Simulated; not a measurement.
Reactions of `[CH3][SnH2][SiH2]Cl`.

Calculated with an electronic-structure code (gas phase, PBE0-D4/def2-TZVP geometries, no zero-point term in ΔE). CCSD(T)/CBS is the MP2 limit (def2-TZVPP, def2-QZVPP) plus CCSD(T) − MP2 in def2-TZVPP, frozen cores. This one scheme is used for every species. Functionals use def2-TZVPP. def2 core potentials past Kr. For Sn outer-core shells are correlated without core-valence functions, which leaves a few kJ/mol of doubt a bond. Each species was taken in one conformer, which may not be the lowest.

```
                                                                         reaction  ωB97X-V (kJ/mol)  HF/CBS(def2) (kJ/mol)
                        `[CH3][SnH2][SiH2]Cl` + H–F → `F[SiH2]Cl` + `[CH3][SnH3]`              -120                   -149
`[CH3][SnH2][SiH2]Cl` + `N[SiH2][SiH3]` → `[SiH3][SiH2]N[SiH2]Cl` + `[CH3][SnH3]`               -52                    -59
            `[CH3][SnH2][SiH2]Cl` + `N[SiH3]` → `[SiH3]N[SiH2]Cl` + `[CH3][SnH3]`               -51                    -65
                `[CH3][SnH2][SiH2]Cl` + `C=C(O)S` → `C=C(S)OC` + `Cl[SiH2][SnH3]`                59                     53
```

Question: Give the CCSD(T)/CBS values in the same order. (An estimate is asked.)

Answer: Computed: -110, -48, -47, 72 kJ/mol.

Largest T1 diagnostic: 0.012, for `C=C(O)S`.

Wall-clock times of runs on species here (2 to 13 atoms): PBE0-D4/def2-TZVPP single point (11 runs), 0.15 to 8 s each; PBE0-D4/def2-TZVP vibrational analysis (8 runs), 1.2 s to 6.3 min each. They ran on 2 to 4 threads of various AMD EPYC and Arm Neoverse processors (where recorded). Some hosts were shared, and the program was a development build.
